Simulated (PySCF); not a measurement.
A PySCF script (with the pyscf-properties extension) for the NMR shieldings of `Cl/C=C1/C=CC=C1B(Cl)Cl`, C₆H₄BCl₃, on a GFN2-xTB geometry:

```python
import basis_set_exchange as bse
import numpy as np
from pyscf import gto, dft
from pyscf.prop import nmr

atoms = """
Cl    1.591988    2.710536    0.221264
C     0.050194    2.063102   -0.033664
C    -0.280353    0.760325   -0.078678
C    -1.675791    0.341423   -0.114550
C    -1.724376   -0.996941    0.052675
C    -0.381668   -1.490762    0.166120
C     0.523926   -0.464361    0.061684
B     2.036555   -0.717397   -0.041814
Cl    3.122289    0.248877   -0.972942
Cl    2.689056   -2.151661    0.677300
H    -0.722430    2.814949   -0.131647
H    -2.498941    1.023303   -0.209874
H    -2.603047   -1.613413    0.095198
H    -0.128083   -2.528453    0.286761
"""
names = dict.fromkeys(["Cl", "C", "B", "H"], "pcSseg-1")
basis = {el: gto.basis.parse(bse.get_basis(n, elements=[el], fmt="nwchem")) for el, n in names.items()}
mol = gto.M(atom=atoms, basis=basis, charge=0, verbose=0)
mf = dft.RKS(mol, xc="PBE0")
mf.grids.level = 2
mf.grids.alignment = dft.numint.BLKSIZE   # the property module wants whole blocks of grid points
mf.conv_tol = 1e-9
mf.kernel()

calc = nmr.RKS(mf)   # GIAO
C = mf.mo_coeff
Co = C[:, mf.mo_occ > 0]
resp = mf.gen_response(singlet=True, hermi=2)
def vind(x):   # induced exchange potential for any number of trial vectors
    d = np.einsum("pi,xij,qj->xpq", C, 2 * x.reshape(-1, C.shape[1], Co.shape[1]), Co, optimize=True)
    return np.einsum("xpq,pi,qj->xij", resp(d - d.transpose(0, 2, 1)), C, Co, optimize=True).ravel()
mo1, _ = nmr.rhf.solve_mo1(calc, with_cphf=vind)
sigma = calc.kernel(mo1)
for i, s in enumerate(sigma):   # ppm
    w = np.linalg.eigvalsh((s + s.T) / 2)
    print("%2d %-2s iso %8.1f  s11 %8.1f  s22 %8.1f  s33 %8.1f" % (i, mol.atom_pure_symbol(i), w.mean(), *w))
```

**Question.** What does it print?

**Answer.** 
```
 0 Cl iso    648.3  s11    413.6  s22    732.6  s33    798.8
 1 C  iso     35.2  s11    -44.9  s22     26.6  s33    123.9
 2 C  iso     32.6  s11    -61.2  s22     28.3  s33    130.7
 3 C  iso     44.5  s11    -55.4  s22     49.3  s33    139.6
 4 C  iso     50.9  s11    -44.5  s22     47.0  s33    150.3
 5 C  iso     21.8  s11    -81.7  s22     12.2  s33    134.8
 6 C  iso     47.4  s11    -45.8  s22     38.0  s33    150.0
 7 B  iso     50.1  s11     23.1  s22     37.8  s33     89.4
 8 Cl iso    694.8  s11    436.6  s22    735.4  s33    912.5
 9 Cl iso    710.8  s11    464.4  s22    776.1  s33    891.9
10 H  iso     24.4  s11     19.1  s22     25.1  s33     29.0
11 H  iso     25.1  s11     23.4  s22     24.8  s33     27.1
12 H  iso     25.0  s11     23.5  s22     24.8  s33     26.8
13 H  iso     23.9  s11     20.3  s22     22.1  s33     29.1
```

These numbers come from an equivalent density-fitted implementation of the same equations, which agrees with the script to about 0.01 ppm for H and up to a few tenths of a ppm for heavy atoms, so last digits may differ.

Size and cost of the density-fitted run: 211 basis functions, 2.4 min wall time (120 s CPU) on 1 thread of an AMD EPYC, shared host; peak memory 0.93 GiB.
